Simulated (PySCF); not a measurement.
The same groups moved round the core (azulene boryl). Gas-phase values, no solvent. One relaxed conformer stands for each flexible species; it need not be the lowest. Strings in code marks are SMILES.

The vertical ionisation energy (Delta-SCF) from two functionals at the same geometries (PBE0-D3(BJ)/def2-SVP), both in PySCF: PBE-D3(BJ)/def2-TZVP and ωB97X-D3(BJ)/def2-TZVP. Delta-SCF ions had no search for a lower state. 

```csv
species,PBE-D3(BJ)/def2-TZVP (eV),ωB97X-D3(BJ)/def2-TZVP (eV)
`Bc1cc2cccccc-2c1`,7.52,7.41
`Bc1ccc2cccc-2cc1`,7.54,7.43
`Bc1ccc2cccccc1-2`,7.77,7.66
`Bc1cccc2cccc-2c1`,7.68,7.55
`Bc1ccccc2cccc1-2`,7.49,7.38
```

Over these rows, drawn at random from the members with no instability flagged (it was tested for open shells, ions and some series alone), PBE minus ωB97X-D3(BJ): mean +0.12 eV, from +0.11 eV to +0.13 eV.
